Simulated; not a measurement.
Reactions of C$_{2}$H$_{7}$FSi$_{2}$, SMILES `C=C[SiH2][SiH2]F`.

Calculated with an electronic-structure code (gas phase, PBE0-D4/def2-TZVP geometries, no zero-point term in ΔE). CCSD(T)/CBS is the MP2 limit (def2-TZVPP, def2-QZVPP) plus CCSD(T) − MP2 in def2-TZVPP, frozen cores. This one scheme is used for every species. Functionals use def2-TZVPP. B3LYP here is the variant with VWN-RPA as its local correlation; programs differ in this. def2 core potentials past Kr. For Ge, Sn outer-core shells are correlated without core-valence functions, which leaves a few kJ/mol of doubt a bond. Scalar relativity is left out up to krypton. One conformer a species, not always the lowest.

```tsv
reaction	B3LYP-D4 (eV)	ωB97M-V (eV)	CCSD/CBS(def2) (eV)	CCSD(T)/CBS(def2) (eV)
`C=C[SiH2][SiH2]F` + `Cl[SiH2][S][GeH3]` → `C=C[SiH2][S][GeH3]` + `F[SiH2][SiH2]Cl`	-0.03	-0.03	-0.02	-0.02
`C=C[SiH2][SiH2]F` + `[CH3][SnH2][F]` → `[CH3][SnH]([F])[SiH2]F` + `C=C[SiH3]`	-0.23	-0.23	-0.24	-0.24
`C=C[SiH2][SiH2]F` + `F[SiH2]C(F)S` → `C=C[SiH2][SiH](F)F` + `F[SiH2]CS`	-2.47	-2.52	-2.63	-2.60
`C=C[SiH2][SiH2]F` + HCl → `C=C[SiH2]Cl` + `F[SiH3]`	-1.08	-1.16	-1.14	-1.12
`C=C[SiH2][SiH2]F` + `C[SiH2][NH][GeH3]` → `C[SiH2][SiH2][SiH2]F` + `C=C[NH][GeH3]`	0.79	0.89	0.95	0.92
```

Largest T1 diagnostic: 0.013, for `[CH3][SnH]([F])[SiH2]F`.

Wall-clock times of runs on species here: PBE0-D4/def2-TZVP vibrational analysis (11 runs), 1.5 s to 3.4 min each. They ran on 2 to 4 threads of various AMD EPYC and Arm Neoverse processors (where recorded), plus one NVIDIA H100 GPU for one of the runs. Some shared hosts and GPUs; development build.
